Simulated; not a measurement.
Reactions of C$_{2}$H$_{3}$BO$_{2}$ (`OBC#CO`).

Program: an electronic-structure code. Geometries: PBE0-D4/def2-TZVP. ΔE: electronic, gas phase. CCSD(T)/CBS adds triple-zeta CCSD(T) − MP2 to the extrapolated MP2 energy (def2 sets, frozen cores). This one scheme is used for every species. DFT in def2-TZVPP. For Se outer-core shells are correlated without core-valence functions, which leaves a few kJ/mol of doubt a bond. Scalar relativity is left out up to krypton. One conformer a species, not always the lowest. Close contacts that the SMILES don't draw, and that count in the energies: S···B 2.14 Å in `BCSBO`.

```tsv
reaction	CCSD(T)/CBS(def2) (eV)
`OBC#CO` + `OCF` → `OBOCF` + `C#CO`	-0.71
`OBC#CO` + `N[SiH3]` → `OBN[SiH3]` + `C#CO`	-0.61
`OBC#CO` + CH₃SH → `CSBO` + `C#CO`	?
`OBC#CO` + CH₃NH₂ → `CNBO` + `C#CO`	?
`OBC#CO` + CH₃OH → `COBO` + `C#CO`	-0.82
`OBC#CO` + `BCS` → `BCSBO` + `C#CO`	-0.46
`OBC#CO` + H₂Se → `OC#C[SeH]` + `BO`	1.09
```

Fill in the missing values. (Best estimate.)

The calculation gave: `OBC#CO` + CH₃SH → `CSBO` + `C#CO`: -0.13 eV; `OBC#CO` + CH₃NH₂ → `CNBO` + `C#CO`: -0.64 eV.

Largest T1 diagnostic: 0.015, for `OBC#CO`.

Wall-clock times of runs on species here (3 to 11 atoms): PBE0-D4/def2-TZVPP single point (17 runs), 0.35 to 2.8 s each; PBE0-D4/def2-TZVP vibrational analysis (16 runs), 4.5 s to 1.8 min each. They ran on 2 to 4 threads of various AMD EPYC, Arm Neoverse and Intel Xeon processors (where recorded). Some hosts were shared with other jobs. The program was a development build.
